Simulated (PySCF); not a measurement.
## Relativistic effects on the NMR shieldings of Ta(NH)F3 (SMILES [NH]=[Ta]([F])([F])[F])

Cartesian coordinates in Å; atom numbers follow the order of the lines, from 1:
```xyz
6

Ta    0.0854   -0.0452   -0.4753
N    -0.1921    0.0693    1.2509
H    -0.3532    0.1298    2.2487
F     1.9470   -0.0635   -0.7479
F    -0.7187    1.4579   -1.2725
F    -0.7053   -1.6444   -1.0732
```

Level of theory for the GIAO shieldings: PBE0/pcJ-1 (dyall-v2z on Ta), no solvent, finite nuclei, structure from PBE0-D3(BJ)/def2-SVP (PySCF integrals, density fitting).

Equivalent atoms are averaged.

Isotropic shieldings, without relativity:
```csv
atoms,σ (ppm)
Ta1,2951
F4/F5/F6,46.9
N2,-133.9
H3,26.23
```

(1) How do these values change with scalar relativity and with spin–orbit coupling?

(2) How much does spin–orbit coupling lower the total energy, and what happens to the HOMO–LUMO gap?

Results:

(1) 
| atoms | place against the nearest atom past Zn | scalar change | spin change | σ, full (ppm) |
| --- | --- | --- | --- | --- |
| Ta1 | itself | +641 | +3314 | 6907 |
| F4/F5/F6 | bonded | +55.3 | +4.2 | 106.4 |
| N2 | bonded | +68.4 | -36.0 | -101.6 |
| H3 | 2 bonds away | +1.09 | -1.86 | 25.46 |

Scalar change: spin-free X2C less non-relativistic. Spin change: spin–orbit X2C less spin-free X2C; at a heavy nucleus it also holds the spin-dependent field terms, which shield all compounds of the element alike (a few ppm at F already). At H3 (2 bonds away): deshielded by 1.86 ppm, so its chemical shift rises against a spin-free estimate.

(2) With screened-nuclear spin–orbit coupling the energy falls by 295.9 eV, nearly all of it in the cores of the heavy atoms; the gap goes from 7.45 to 7.27 eV.

Cost: 3 timed runs behind this (PBE0/pcJ-1 Ta:dyall-v2z NMR shielding; inputs of 6 atoms) took 78 s to 5.2 min of wall time each, on one thread of Intel Xeon Platinum 8488C. The hosts were shared with other jobs, which can slow a run.
